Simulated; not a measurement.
Species: Bk. Configuration: [Xe] 4f14 5d10 5f9 6s1 6p6 7s2 6d1 (not the ground configuration).

Calculated with a radial shooting solver on a logarithmic mesh with Libxc functionals: non-relativistic Kohn-Sham, revPBE, spin-unpolarised, spherical densities, point nucleus; relativity is left out, which matters for an element this heavy.

Energy parts (eV):
total: -791949.35
kinetic: 791797.78
electron-nucleus: -1878883.42
Hartree: 308067.85
exchange-correlation: -12931.57

Orbitals (lengths in bohr, moments of r in powers of bohr; r(90%) holds 90 % of the orbital's charge):
orbital  occ.  eigenvalue (eV)  r(90%)      <r>   <1/r>
1s          2        -112136.5  0.0277  0.01558   96.44
2s          2        -19658.89  0.0996  0.06509   22.92
2p          6        -19054.49  0.0884  0.05485   22.97
3s          2        -5039.149   0.235   0.1614   9.069
3p          6        -4740.147   0.227   0.1528   9.037
3d         10        -4181.819   0.203   0.1321   8.995
4s          2        -1305.086   0.485   0.3411   4.152
4p          6        -1164.408   0.488   0.3395   4.079
4d         10        -901.4821   0.491   0.3337   3.936
4f         14        -535.0107   0.485   0.3166   3.719
5s          2        -284.9201   0.977   0.6942   1.958
5p          6        -228.6119    1.02   0.7204   1.870
5d         10        -129.2101    1.15   0.7910   1.671
6s          1         -39.6693    2.23    1.569  0.8202
6p          6         -24.2298    2.55    1.768  0.7230
5f          9         -14.2334    1.75    1.104   1.197
7s          2          -3.5483    6.59    4.510  0.2733
6d          1          -3.5042    4.55    2.860  0.4540

The highest occupied level is 6d at -3.504 eV. The density falls to 0.001 e/bohr^3 at r = 5.49 bohr.

Time and hardware: the run behind this took 0.14 s of wall time on one thread (processor not recorded).
